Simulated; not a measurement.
Reactions of C3H8AlF, SMILES `CC[CH2][AlH][F]`.

Isolated molecules relaxed with PBE0-D4/def2-TZVP; ΔE leaves out vibrations. CCSD(T)/CBS adds triple-zeta CCSD(T) − MP2 to the extrapolated MP2 energy (def2 sets, frozen cores). This one scheme is used for every species. DFT in def2-TZVPP. Scalar relativity is left out up to krypton. One conformer a species, not always the lowest.

```tsv
reaction	CCSD(T)/CBS(def2) (kJ/mol)
`CC[CH2][AlH][F]` + `BOC(=N)Cl` → `N=[C](Cl)[AlH][F]` + `BOCCC`	-11
`CC[CH2][AlH][F]` + `COCC#N` → `C[O][AlH][F]` + `CCCCC#N`	-202
`CC[CH2][AlH][F]` + `F[CH]([SiH3])[ZnH]` → `[F][AlH][CH](F)[SiH3]` + `CC[CH2][ZnH]`	?
`CC[CH2][AlH][F]` + `CC(C)N` → `CC(C)[NH][AlH][F]` + `CCC`	-107
```

Task: Fill in the missing values. (Best estimate.)

Result: The calculation gave: `CC[CH2][AlH][F]` + `F[CH]([SiH3])[ZnH]` → `[F][AlH][CH](F)[SiH3]` + `CC[CH2][ZnH]`: +6.5 kJ/mol.

Largest T1 diagnostic: 0.015, for `F[CH]([SiH3])[ZnH]`.

Wall times of runs on species here: PBE0-D4/def2-TZVP vibrational analysis (8 runs), 94 s to 5.5 min each. They ran on 2 to 4 threads of various AMD EPYC, Arm Neoverse and Intel Xeon processors (where recorded), plus one NVIDIA H100 GPU for one of the runs. Some shared hosts and GPUs; development build.
